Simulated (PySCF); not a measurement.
The PySCF input:
```python
from pyscf import gto, scf, dft, solvent

mol = gto.Mole()
mol.atom = '''
    Ge    0.04321134   -0.02929254    0.40074226
    F     0.81526311    1.59329525   -0.69596593
    F    -0.96890344   -1.48914400   -0.72889542
'''
mol.basis = 'def2-svp'
mol.charge = -1
mol.spin = 1
mol.verbose = 4
mol.build()

mf = dft.UKS(mol)
mf.xc = 'pbe0'
mf = mf.PCM()
mf.with_solvent.method = 'COSMO'
mf.with_solvent.eps = 1.8819
mf.kernel()
```

What does this run give for the total energy, number of basis functions, <S^2>?


```yaml
total_energy: -2275.896709 Ha
number_of_basis_functions: 60
"<S^2>": 0.754
```

These values belong to the state on which the SCF converged, which isn't shown to be the lowest.
